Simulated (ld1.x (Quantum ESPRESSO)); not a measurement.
# Configuration tests for neptunium (Np) (TM)

- Element: neptunium
- Generator: ld1.x (Quantum ESPRESSO) 7.5
- Type: norm-conserving Troullier–Martins (Kleinman–Bylander form)
- Functional: PBE
- Relativity: scalar-relativistic
- Frozen core: [Xe] 4f14 5d10 6s2
- Valence charge: 13
- Reference configuration: 5f4 6p6 6d1 7s1 7p0 (charge +1)
- Partial waves: 7s (bound): rc 3.20 bohr; 6d (bound): rc 2.85 bohr; 5f (bound): rc 1.00 bohr; 6p (bound): rc 2.65 bohr
- Local potential: the p channel
- Core correction: Bessel-smoothed model core, default radius (core density twice the valence density)

Energies are relative to the spin-unpolarised reference configuration 5f4 6p6 6d1 7s1 7p0; without spin polarisation the order of configurations can differ from experiment. Not all tests gave a result: 2 of 7 tests not solved or not reliable. Left out of the table: 5f3 6p6 6d1 7s2 7p0 (solver errors, printed error -968 eV); 5f4 6p6 6d1 7s0 7p1 (solver errors, printed error -2.0 eV).

Give the all-electron excitation energy and the error of the potential for: 5f4 6p6 6d1 7s2 7p0; 5f4 6p6 6d1 7s0 7p0; 5f4 6p6 6d0 7s0 7p0; 5f5 6p6 6d1 7s0 7p0; 5f5 6p6 6d0 7s2 7p0.

```csv
valence configuration,charge,ΔE all-electron (eV),error AE − PS (meV)
5f4 6p6 6d1 7s2 7p0,0,-6.817,-1.5
5f4 6p6 6d1 7s0 7p0,+2,12.254,-13
5f4 6p6 6d0 7s0 7p0,+3,30.602,-22
5f5 6p6 6d1 7s0 7p0,+1,0.498,-177
5f5 6p6 6d0 7s2 7p0,0,-7.794,-118
```

Levels in the configuration 5f4 6p6 6d1 7s0 7p0:

| level | all-electron (eV) | pseudo (eV) |
| --- | --- | --- |
| 5f | -17.506 | -17.380 |
| 6p | -37.255 | -37.192 |
| 6d | -14.312 | -14.308 |

Note: ghost state, extra bound levels that the all-electron valence spectrum of the same l lacks: s at -19.5 eV. A true bound ghost makes a file unfit for plane-wave use.

Timing: the calculation behind this took 3.1 s (wall time) on one thread (processor not recorded).
